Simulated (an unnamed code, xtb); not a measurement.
**CHClFSi−: where a starting geometry ends**

The starting geometry of this gas-phase singlet has its atoms placed at random.

```yaml
atoms:
  - { symbol: C, position_ang: [1.0957, 0.8668, -0.3442] }
  - { symbol: Cl, position_ang: [-1.6310, -0.3053, 0.5840] }
  - { symbol: F, position_ang: [1.7293, -0.7303, -0.1992] }
  - { symbol: Si, position_ang: [-0.7400, 1.1433, -0.2006] }
  - { symbol: H, position_ang: [1.3863, 0.2005, 0.5191] }
```

Task: One run relaxed it with r2SCAN-D4/def2-SVPD. What is a likely outcome?

Result: It ends as `F/C=[Si-]\Cl`. Distances that change by over a tenth: Cl2–Si4 (1.87 → 2.25 Å). Contacts that close: C1–F3 (1.72 → 1.39 Å).

The energy falls by 5.10 eV over 14 steps:

| step | E − E(last) (eV) |
| --- | --- |
| 1 | 5.099 |
| 2 | 3.465 |
| 4 | 2.158 |
| 5 | 1.376 |
| 7 | 0.544 |
| 8 | 0.106 |
| 10 | 0.001 |
| 11 | 0.001 |
| 13 | 0.000 |
| 14 | 0.000 |

Final geometry (Å):

```
atom    x (Å)    y (Å)    z (Å)
   C   1.0200   0.4199   0.0587
  Cl  -1.9374  -0.5673   0.0987
   F   1.3712  -0.9114  -0.1386
  Si  -0.5543   1.2041   0.2538
   H   1.9407   1.0297   0.0865
```

From the same start GFN2-xTB reaches the same bonding as this run.

From so rough a start the end depends on the optimiser's path, so another program may land elsewhere. No frequencies were run, so the end isn't proven a minimum. Run with the unnamed code, 83 s on 1 thread of Intel(R) Xeon(R) Processor @ 2.50GHz (Skylake/Cascade Lake), on a shared host.
